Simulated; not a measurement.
Results of a calculation; reference values are marked as such.
Task: The mean radii <r> (bohr) of the occupied orbitals of an atom or ion are listed with their occupations. Level of theory: scalar-relativistic Kohn-Sham, PBEsol, spin-unpolarised, spherical densities, point nucleus (a radial shooting solver on a logarithmic mesh with Libxc functionals).

| orbital | occ. | <r> |
|---|---|---|
| 1s | 2 | 0.009357 |
| 2s | 2 | 0.03943 |
| 2p | 6 | 0.04060 |
| 3s | 2 | 0.1035 |
| 3p | 6 | 0.1145 |
| 3d | 10 | 0.1060 |
| 4s | 2 | 0.2209 |
| 4p | 6 | 0.2512 |
| 4d | 10 | 0.2596 |
| 4f | 14 | 0.2459 |
| 5s | 2 | 0.4346 |
| 5p | 6 | 0.5084 |
| 5d | 10 | 0.5721 |
| 6s | 2 | 0.8771 |
| 5f | 14 | 0.6729 |
| 6p | 6 | 1.106 |
| 6d | 10 | 1.538 |
| 7s | 2 | 2.115 |
| 7p | 1 | 3.270 |
| 7d | 1 | 9.434 |

Name the element and its charge.

Result: Z = 114, flerovium, charge 0: Fl in [Rn] 5f14 6d10 7s2 7p1 7d1. The 1s radius gives Z: for a bare nucleus <r> = (2 gamma + 1)/(2Z) with gamma = sqrt(1 - (Z/c)^2), 0.009254 bohr for Z = 114, and screening makes it slightly larger (0.009357 here). The occupations add up to 114, and the charge is Z minus that.

The calculation behind this took 0.34 s of wall time on one thread (processor not recorded).
